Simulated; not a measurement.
Relaxation path of Al(Et)2 (intended: SMILES C[CH2][Al][CH2]C) (torsions set: C2-Al1-C9-C10 = 120 deg, C9-Al1-C2-C3 = 0 deg). Calculation: PBE0/def2-TZVP, unrestricted.

```xyz
15

Al     0.8898     0.8509    -0.2606
C      1.8635    -0.6995     0.6277
C      1.0814    -2.0200     0.7028
H      2.2312    -0.4505     1.6338
H      2.7767    -0.8654     0.0242
H      0.6991    -2.2980    -0.2786
H      0.2299    -1.9204     1.3749
H      1.7067    -2.8341     1.0681
C     -0.9873     0.8580    -1.0566
C     -1.8495     1.9018    -0.3218
H     -1.4808    -0.1242    -0.9879
H     -0.9740     1.0990    -2.1312
H     -1.3991     2.8934    -0.4012
H     -1.9276     1.6579     0.7398
H     -2.8600     1.9511    -0.7335
```
Charge 0, spin multiplicity 2.

Energy above the end point at the optimiser's evaluations (trial steps that it rejected included):

(evaluation, kcal/mol): (1, 2.97); (2, 1.16); (3, 0.79); (5, 0.66); (6, 0.62); (7, 0.59); (8, 0.52); (9, 0.39); (11, 0.22); (12, 0.12); (13, 0.06); (14, 0.02); (16, 0.00); (17, 0.00); (18, 0.00); (19, 0.00); (20, 0.00); (22, 0.00); (23, 0.00); (24, 0.00)

Distances along the way (Å):

| evaluation | Al1–C9 | Al1–C2 | C9–C10 |
|---|---|---|---|
| 1 | 2.04 | 2.03 | 1.54 |
| 5 | 1.99 | 1.98 | 1.53 |
| 10 | 1.98 | 1.99 | 1.53 |
| 14 | 1.98 | 1.99 | 1.53 |
| 19 | 1.98 | 1.99 | 1.52 |
| 24 | 1.98 | 1.99 | 1.52 |

Outcome: the intended bonds are there; minimum (C1). <S²> = 0.75.
